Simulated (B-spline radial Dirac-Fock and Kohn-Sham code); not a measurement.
# Compton profile of Np⁵⁺

System: Np⁵⁺, configuration 1s2 2s2 2p6 3s2 3p6 3d10 4s2 4p6 4d10 4f14 5s2 5p6 5d10 5f1 6s2 6p6 6d1 (not the ground configuration).

The computed values come from an atomic code on a B-spline grid: the impulse approximation on Dirac-Fock orbitals of the configuration average with a finite nucleus. pz is in atomic units of momentum; subshell profiles are per electron, for a selection of subshells; open shells are spread over both j values by their weights.

| pz | J total | J 2p1/2 | J 2p3/2 | J 4f5/2 | J 6d5/2 |
| --- | --- | --- | --- | --- | --- |
| 0 | 9.175 | 0.0126 | 0.0150 | 0.0462 | 0.355 |
| 0.2 | 9.114 | 0.0126 | 0.0150 | 0.0462 | 0.355 |
| 0.3 | 9.034 | 0.0126 | 0.0150 | 0.0462 | 0.355 |
| 0.4 | 8.917 | 0.0126 | 0.0150 | 0.0462 | 0.354 |
| 0.5 | 8.759 | 0.0126 | 0.0150 | 0.0462 | 0.351 |
| 0.6 | 8.559 | 0.0126 | 0.0150 | 0.0462 | 0.345 |
| 0.8 | 8.045 | 0.0126 | 0.0150 | 0.0462 | 0.316 |
| 1 | 7.432 | 0.0126 | 0.0150 | 0.0462 | 0.266 |
| 1.2 | 6.807 | 0.0126 | 0.0150 | 0.0462 | 0.201 |
| 1.4 | 6.246 | 0.0126 | 0.0150 | 0.0462 | 0.137 |
| 1.6 | 5.785 | 0.0126 | 0.0150 | 0.0462 | 0.0862 |
| 1.8 | 5.420 | 0.0126 | 0.0150 | 0.0462 | 0.0508 |
| 2 | 5.125 | 0.0126 | 0.0150 | 0.0462 | 0.0296 |
| 2.5 | 4.514 | 0.0126 | 0.0150 | 0.0462 | 0.0131 |
| 3 | 3.934 | 0.0126 | 0.0150 | 0.0461 | 0.0123 |
| 4 | 2.967 | 0.0126 | 0.0150 | 0.0455 | 0.00808 |
| 5 | 2.416 | 0.0126 | 0.0150 | 0.0440 | 0.00305 |
| 7 | 1.805 | 0.0125 | 0.0149 | 0.0374 | 0.000861 |
| 10 | 1.105 | 0.0124 | 0.0147 | 0.0230 | 0.000593 |
| 15 | 0.5459 | 0.0119 | 0.0137 | 0.00721 | 8.57e-05 |
| 20 | 0.3135 | 0.0109 | 0.0120 | 0.00199 | 6.13e-05 |
| 30 | 0.1268 | 0.00790 | 0.00757 | 0.000167 | 2.89e-05 |
| 40 | 0.06116 | 0.00501 | 0.00407 | 1.88e-05 | 7.80e-06 |
| 60 | 0.02015 | 0.00173 | 0.00101 | < 1e-6 | < 1e-6 |
| 100 | 0.004797 | 0.000243 | 8.07e-05 | < 1e-6 | < 1e-6 |

J(0) = 9.175. The 6p3/2 subshell gives the largest part, 16 %.

Mean momentum ⟨p⟩ by subshell (a.u.): 1s1/2 114, 2s1/2 40.4, 2p1/2 52.3, 2p3/2 41.9, 3s1/2 20.0, 3p1/2 23.8, 3p3/2 20.6, 3d3/2 24.8, 3d5/2 23.8, 4s1/2 10.7, 4p1/2 12.0, 4p3/2 10.7, 4d3/2 12.1, 4d5/2 11.7, 4f5/2 12.8, 4f7/2 12.6, 5s1/2 5.36, 5p1/2 5.78, 5p3/2 5.19, 5d3/2 5.29, 5d5/2 5.12, 5f5/2 4.30, 5f7/2 4.23, 6s1/2 2.47, 6p1/2 2.56, 6p3/2 2.28, 6d3/2 2.07, 6d5/2 2.01.
